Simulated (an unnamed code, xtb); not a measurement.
# Relative energy of two isomers of C5H4ClNO

Structure X is `C=C(Cl)c1cnco1`, a singlet and structure Y is `O=Cc1cc(Cl)c[nH]1`, a singlet. Both are isolated molecules in the gas phase, relaxed with r2SCAN-D4/def2-SVP; each stands in its lowest conformer found.

Energies in hartree; the thermal terms are from GFN2-xTB frequencies at re-optimised GFN2-xTB minima (ideal gas, soft modes damped towards free rotors, one conformer each, 298.15 K, 1 atm) and include the zero-point energy:

```
                              X           Y
E, CCSD(T)/def2-SVP  −781.254002  −781.279527
    E, MP2/def2-SVP  −781.165615  −781.197868
  E, MP2/def2-TZVPP  −781.968675  −781.998461
  zero-point energy     0.079597     0.079992
       H(298 K) − E     0.087522     0.088026
       G(298 K) − E     0.047419     0.047952
```

Problem. Correct the CCSD(T) difference for the basis set by the MP2 change, then work out ΔE, ΔE₀, ΔH and ΔG for X → Y in kcal/mol (1 Eh = 627.51 kcal/mol) and the equilibrium ratio [Y]/[X].

Solution. 1. Differences Y − X: CCSD(T) −0.025525, MP2 in the small set −0.032253, MP2 in the large set −0.029786 Eh.
2. ΔE = −0.025525 + (−0.029786 − (−0.032253)) = −0.023058 Eh = −14.47 kcal/mol.
3. ΔE₀ = ΔE + ΔZPE = −0.023058 + (+0.000395) Eh = −14.22 kcal/mol.
4. ΔH = ΔE + (+0.000504) Eh = −14.15 kcal/mol.
5. ΔG = ΔE + (+0.000533) Eh = −14.13 kcal/mol, so ΔS = (ΔH − ΔG)/T = −0.3 J/(mol K).
6. kT = 0.9442 mEh, so K = [Y]/[X] = exp(−ΔG/kT) = exp(+23.86) ≈ 2.3 × 10^10.

Structure Y is favoured at this temperature. An error of 1 kcal/mol in ΔG would change K by a factor of 5.4. Mirror images and further conformers aren't counted.

As drawn, Y has 1 C=O, 2 C∷C, 1 N–H in place of 1 C=C, 2 C∷O, 1 C–H (∷ is an aromatic bond).

Other levels gave ΔE = −5.7 (GFN2-xTB); −1.6 (HF/STO-3G, GFN2-xTB geometries); −19.6 (r2SCAN-D4/def2-SVP//GFN2-xTB); −19.1 (r2SCAN-D4/def2-SVP); −17.6 (HF/def2-SVP); −20.2 (MP2/def2-SVP); −16.0 (CCSD(T)/def2-SVP) kcal/mol. The correlated steps freeze 12 core orbitals. Programs: unnamed code, xtb 6.7.1.

Wall time of the runs with 12 atoms in the input: unnamed code (10 runs), 0.18 to 26 s each. They ran on 4 threads of Arm Neoverse V1. The hosts were shared, and the unnamed code was a development build.
